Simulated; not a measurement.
The plutonium ion Pu+, 93 electrons, occupied as [Hg] 5f6 6p(up 3, down 2) 7s2 (not the ground configuration).

Calculated with a radial shooting solver on a logarithmic mesh with Libxc functionals: scalar-relativistic Kohn-Sham, r2SCAN, spin-polarised, spherical densities, finite nucleus; open shells are filled with parallel spins first (spin-orbit coupling, left out, can overturn this in heavy ions); meta-GGA in the generalised Kohn-Sham scheme; Fermi nuclear charge, rms radius 5.8948 fm.

Energy parts (eV):
part                       energy
total                  -804148.20
kinetic                 953063.29
electron-nucleus      -2041572.37
Hartree                 297718.77
exchange-correlation    -13357.89

Orbitals (lengths in bohr, moments of r in powers of bohr; <r^-3> diverges for s and p1/2; r(90%) holds 90 % of the orbital's charge):
\begin{tabular}{lrrrrrr}
orbital & occ. & eigenvalue (eV) & <r^2> & <r^-3> & <r^4> & r(90%) \\ \hline
1s up & 1 & -122320.2 & 0.0002464 & - & 1.748e-07 & 0.0245 \\
1s down & 1 & -122320.2 & 0.0002464 & - & 1.748e-07 & 0.0245 \\
2s up & 1 & -23105.13 & 0.003668 & - & 0.00002367 & 0.0868 \\
2s down & 1 & -23105.13 & 0.003668 & - & 0.00002367 & 0.0868 \\
2p up & 3 & -19060.54 & 0.003317 & 52100 & 0.00002202 & 0.0851 \\
2p down & 3 & -19060.51 & 0.003317 & 52100 & 0.00002202 & 0.0851 \\
3s up & 1 & -5895.923 & 0.02347 & - & 0.0008321 & 0.210 \\
3s down & 1 & -5895.049 & 0.02347 & - & 0.0008319 & 0.210 \\
3p up & 3 & -4775.042 & 0.02538 & 12770 & 0.001009 & 0.221 \\
3p down & 3 & -4774.126 & 0.02538 & 12770 & 0.001009 & 0.221 \\
3d up & 5 & -3829.293 & 0.02120 & 1387 & 0.0007833 & 0.208 \\
3d down & 5 & -3828.593 & 0.02120 & 1387 & 0.0007830 & 0.208 \\
4s up & 1 & -1535.834 & 0.1078 & - & 0.01660 & 0.442 \\
4s down & 1 & -1535.373 & 0.1079 & - & 0.01661 & 0.442 \\
4p up & 3 & -1168.633 & 0.1263 & 3397 & 0.02324 & 0.481 \\
4p down & 3 & -1168.316 & 0.1264 & 3394 & 0.02324 & 0.481 \\
4d up & 5 & -807.4727 & 0.1377 & 338.3 & 0.02912 & 0.511 \\
4d down & 5 & -807.0884 & 0.1376 & 338.0 & 0.02908 & 0.511 \\
4f up & 7 & -429.5223 & 0.1355 & 76.12 & 0.03257 & 0.526 \\
4f down & 7 & -428.7555 & 0.1354 & 76.09 & 0.03243 & 0.526 \\
5s up & 1 & -352.0909 & 0.4614 & - & 0.2981 & 0.906 \\
5s down & 1 & -349.4901 & 0.4581 & - & 0.2937 & 0.903 \\
5p up & 3 & -238.3261 & 0.5876 & 805.9 & 0.4928 & 1.03 \\
5p down & 3 & -234.7314 & 0.5823 & 818.0 & 0.4838 & 1.02 \\
5d up & 5 & -119.7257 & 0.8136 & 66.15 & 1.002 & 1.23 \\
5d down & 5 & -115.1458 & 0.8050 & 67.47 & 0.9838 & 1.22 \\
5f up & 6 & -13.2905 & 2.167 & 6.847 & 10.20 & 2.14 \\
5f down & 0 & -8.3558 & 2.561 & 6.549 & 17.36 & 2.35 \\
6s up & 1 & -61.8184 & 2.220 & - & 7.049 & 2.00 \\
6s down & 1 & -56.7220 & 2.280 & - & 7.530 & 2.03 \\
6p up & 3 & -34.0241 & 3.356 & 133.5 & 16.76 & 2.49 \\
6p down & 2 & -29.9536 & 3.578 & 123.1 & 19.62 & 2.58 \\
7s up & 1 & -10.4941 & 14.14 & - & 289.5 & 5.09 \\
7s down & 1 & -9.8853 & 15.61 & - & 353.0 & 5.35 \\
\end{tabular}

The highest occupied level is 7s down at -9.885 eV. Spin moment in Bohr magnetons: 7. The electron density at the nucleus is 8.023e+06 e/bohr^3 (large components only). The spin density at the nucleus is -0.22 e/bohr^3 (1s -2.15, 2s 0.16, 3s -21.73, 4s 31.59, 5s -97.10, 6s 55.56, 7s 33.45). The density falls to 0.001 e/bohr^3 at r = 4.95 bohr.

The run behind this took 0.3 s on one thread (processor not recorded).
